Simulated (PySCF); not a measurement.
Isomers of C7H10N2.

All values: CAM-B3LYP/def2-SVPD (PySCF) at PBE0-D3(BJ)/def2-SVP geometries, gas phase, one conformer each. Core orbitals are frozen in the response; Δα² is half the sum of the squared differences of the principal polarisabilities.

Question: Rank by polarisability anisotropy Δα, lowest first.
A. `[CH3:1]/[N:2]=[CH:3]\[C:4]([C:5]#[N:6])=[C:7]([CH3:8])[CH3:9]` with N2–C3–C4–C5 -38°
B. `CN(C)c1cccnc1`
C. `CN(C)c1ccccn1`
D. `[CH3:1][CH2:2][c:3]1[cH:4][cH:5][c:6]([CH3:7])[n:8][n:9]1` with C1–C2–C3–C4 -85°

Answer: D (7.91 Å³), A (8.38 Å³), B (9.09 Å³), C (9.50 Å³).

All values together:

| SMILES | μ (D) | HOMO (eV) | LUMO (eV) | α (Å³) | Δα (Å³) | ΔSCF removal energy (eV) |
| --- | --- | --- | --- | --- | --- | --- |
| CCc1ccc(C)nn1 | 3.92 | -7.95 | -0.23 | 14.26 | 7.91 | 8.54 |
| CN(C)c1ccccn1 | 1.86 | -6.93 | 0.62 | 14.96 | 9.50 | 7.49 |
| CN(C)c1cccnc1 | 3.79 | -6.98 | 0.55 | 14.82 | 9.09 | 7.55 |
| C/N=C\C(C#N)=C(C)C | 4.66 | -8.68 | -0.79 | 14.85 | 8.38 | – |

Conformers: `[CH3:1][CH2:2][c:3]1[cH:4][cH:5][c:6]([CH3:7])[n:8][n:9]1` with C1–C2–C3–C4 -85°; `[CH3:1]/[N:2]=[CH:3]\[C:4]([C:5]#[N:6])=[C:7]([CH3:8])[CH3:9]` with N2–C3–C4–C5 -38°.

A dash marks a removal energy that wasn't run or isn't settled.

Run times: 4 timed runs behind this (TDDFT CAM-B3LYP/def2-SVPD; inputs of 19 atoms) took 2.6 to 8.4 min of wall time each, on one thread (processor not recorded).
